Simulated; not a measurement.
C3H4B, SMILES `C#C[B-]C` (lower triplet) (charge -1, multiplicity 3). This triplet lies 0.06 eV below the relaxed singlet at the level frozen-core SC-NEVPT2@CASSCF(2e,2o)/aug-cc-pVTZ.

Cartesian coordinates (Å):
```xyz
8

C      2.3893    -0.4299     0.8614
C      1.1477    -0.4347     0.5928
B     -0.2688    -0.4255     0.4322
C     -1.4216     0.3700    -0.2968
H      3.3300    -0.8305     0.5213
H     -1.0212     1.1808    -0.9291
H     -2.1233     0.8363     0.4069
H     -2.0321    -0.2664    -0.9490
```
Charge -1, spin multiplicity 3.

Question: Give the natural occupations of the active orbitals, the CASSCF energy and the corrected energy for the program with frozen-core SC-NEVPT2@CASSCF(6e,6o)/aug-cc-pVTZ // B3LYP-D3(BJ)/def2-TZVPD.

Answer: 
| Item | Value |
|---|---|
| natural occupations | 1.93, 1.93, 1.01, 1.00, 0.07, 0.06 |
| CASSCF energy | -140.5920 Ha |
| corrected energy | -141.1118 Ha |
